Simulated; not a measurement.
Results of a calculation; reference values are marked as such.
At II, 84 electrons, occupied as [Hg] 6p4.

Level of theory: scalar-relativistic Kohn-Sham, LDA (Slater exchange, Perdew-Wang correlation), spin-polarised, spherical densities, point nucleus; open shells are filled with parallel spins first (spin-orbit coupling, left out, can overturn this in heavy ions); hard spherical wall at 4 bohr (a radial shooting solver on a logarithmic mesh with Libxc functionals).

Energy parts (eV):
part                       energy
total                  -621922.03
kinetic                 710892.74
electron-nucleus      -1558823.12
Hartree                 236872.53
exchange-correlation    -10864.18

Orbitals (lengths in bohr, moments of r in powers of bohr; r(max) is where P^2 peaks; r(90%) holds 90 % of the orbital's charge):
| orbital | occ. | eigenvalue (eV) | <r> | r(90%) | r(max) |
|---|---|---|---|---|---|
| 1s up | 1 | -95874.79 | 0.01529 | 0.0281 | 0.009299 |
| 1s down | 1 | -95874.73 | 0.01529 | 0.0281 | 0.009299 |
| 2s up | 1 | -17385.54 | 0.06431 | 0.100 | 0.05433 |
| 2s down | 1 | -17385.51 | 0.06431 | 0.100 | 0.05433 |
| 2p up | 3 | -14787.84 | 0.05884 | 0.0961 | 0.04557 |
| 2p down | 3 | -14787.80 | 0.05884 | 0.0961 | 0.04557 |
| 3s up | 1 | -4244.526 | 0.1660 | 0.244 | 0.1533 |
| 3s down | 1 | -4244.491 | 0.1660 | 0.244 | 0.1533 |
| 3p up | 3 | -3507.911 | 0.1686 | 0.252 | 0.1543 |
| 3p down | 3 | -3507.873 | 0.1686 | 0.252 | 0.1543 |
| 3d up | 5 | -2791.125 | 0.1529 | 0.237 | 0.1257 |
| 3d down | 5 | -2791.091 | 0.1529 | 0.237 | 0.1257 |
| 4s up | 1 | -1001.982 | 0.3634 | 0.520 | 0.3435 |
| 4s down | 1 | -1001.928 | 0.3634 | 0.520 | 0.3435 |
| 4p up | 3 | -760.7852 | 0.3887 | 0.563 | 0.3638 |
| 4p down | 3 | -760.7269 | 0.3887 | 0.562 | 0.3638 |
| 4d up | 5 | -492.5645 | 0.4067 | 0.604 | 0.3685 |
| 4d down | 5 | -492.5005 | 0.4066 | 0.604 | 0.3685 |
| 4f up | 7 | -198.9078 | 0.4179 | 0.658 | 0.3271 |
| 4f down | 7 | -198.8384 | 0.4178 | 0.657 | 0.3271 |
| 5s up | 1 | -190.9779 | 0.7881 | 1.12 | 0.7352 |
| 5s down | 1 | -190.8314 | 0.7880 | 1.12 | 0.7353 |
| 5p up | 3 | -121.2221 | 0.8958 | 1.29 | 0.8192 |
| 5p down | 3 | -121.0558 | 0.8951 | 1.28 | 0.8193 |
| 5d up | 5 | -44.3061 | 1.130 | 1.68 | 0.9670 |
| 5d down | 5 | -43.9679 | 1.124 | 1.67 | 0.9661 |
| 6s up | 1 | -24.7989 | 1.873 | 2.65 | 1.713 |
| 6s down | 1 | -23.6460 | 1.865 | 2.65 | 1.703 |
| 6p up | 3 | -10.2205 | 2.157 | 2.97 | 2.071 |
| 6p down | 1 | -8.9286 | 2.155 | 2.97 | 2.065 |
| 6d up | 0 | 8.1340 | 2.434 | 3.23 | 2.569 |
| 6d down | 0 | 9.3491 | 2.441 | 3.24 | 2.574 |
| 5f up | 0 | 11.0179 | 2.108 | 3.03 | 2.098 |
| 5f down | 0 | 12.1557 | 2.096 | 3.03 | 2.069 |
| 7s up | 0 | 17.0939 | 2.482 | 3.40 | 2.969 |
| 7s down | 0 | 17.9974 | 2.488 | 3.40 | 2.972 |

The highest occupied level is 6p down at -8.929 eV. Summed over all electrons, <r^2> = 56.08 bohr^2, which gives a Langevin (diamagnetic) susceptibility term of -44.4 x 10^-6 cm^3/mol. The density falls to 0.001 e/bohr^3 at r = 3.64 bohr. The pressure on the wall is 94.1 GPa. Spin moment in Bohr magnetons: 2.

Time and hardware: the calculation behind this took 0.37 s of wall time on one thread (processor not recorded).
